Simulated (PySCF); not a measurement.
Delta-SCF ions had no search for a lower state. Excitations are Tamm–Dancoff values on a coarser integration grid. The basis has no diffuse functions, so Rydberg states are missing or too high.

Z-matrix (Å, degrees):
```
C
H 1 1.0925
C 1 1.3948 2 114.11
C 1 1.3961 2 116.60 3 -180.00
O 4 1.3589 1 121.23 2 0.00
C 5 1.3970 4 120.44 1 0.00
H 6 1.0977 5 106.44 4 180.00
C 3 1.4007 1 125.18 2 0.00
H 8 1.0898 3 125.23 1 0.00
H 6 1.1049 7 108.63 5 -120.98
H 6 1.1049 7 108.63 10 -118.05
C 8 1.4067 9 126.39 3 180.00
H 12 1.0917 8 124.84 9 0.00
C 12 1.3983 13 125.01 8 -180.00
H 14 1.0895 12 126.73 13 0.00
C 4 1.4071 5 111.67 6 -180.00
C 16 1.3860 4 130.48 5 -180.00
H 17 1.0936 16 114.96 4 -180.00
H 16 1.0939 17 116.74 18 0.00
C 17 1.4004 18 115.54 16 -180.00
C 20 1.3856 17 128.43 18 180.00
H 20 1.0952 21 115.62 14 0.00
```
Charge 0, multiplicity 1.

### Question
What dipole moment, S1 oscillator strength, S1–T1 gap (TDA), S1 excitation (TDA) and vertical ionisation energy (Delta-SCF) does PySCF with PBE-D3(BJ)/def2-TZVP // PBE0-D4/def2-SVP give?

### Answer

- dipole moment: 1.67 D
- S1 oscillator strength: 0.016
- S1–T1 gap (TDA): 0.53 eV
- S1 excitation (TDA): 2.14 eV
- vertical ionisation energy (Delta-SCF): 6.88 eV
